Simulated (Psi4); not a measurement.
Here is a job for Psi4.
```
memory 2 GB

molecule mol {
0 2
C     0.678200   -0.416994    1.294449
C     0.028571   -0.029602    0.022372
C    -0.903296   -1.126644   -0.494356
C     1.055887    0.347415   -1.045975
N    -0.804985    1.171339    0.271043
H     0.132540   -0.985830    2.024308
H     1.565833    0.092558    1.620756
H    -1.632369   -1.396344    0.266433
H    -1.434332   -0.772163   -1.373367
H    -0.330245   -2.012169   -0.754741
H     0.545319    0.717297   -1.930749
H     1.720063    1.125976   -0.677463
H     1.653118   -0.519917   -1.313168
H    -1.511354    0.970993    0.971283
H    -0.229853    1.935175    0.610469
}

set {
  basis 3-21g
  reference uks
}

energy('m06-2x')
print_variables()
```

**Question.** Estimate the <S^2> that M06-2X/3-21G (Psi4 1.11) returns for this input.

**Answer.** 0.755

**Question.** Predict the number of basis functions from M06-2X/3-21G.

**Answer.** 65

**Question.** What is the computed total energy (M06-2X/3-21G)?

**Answer.** -211.8501 Eh

These values belong to the state on which the SCF converged, which isn't shown to be the lowest.
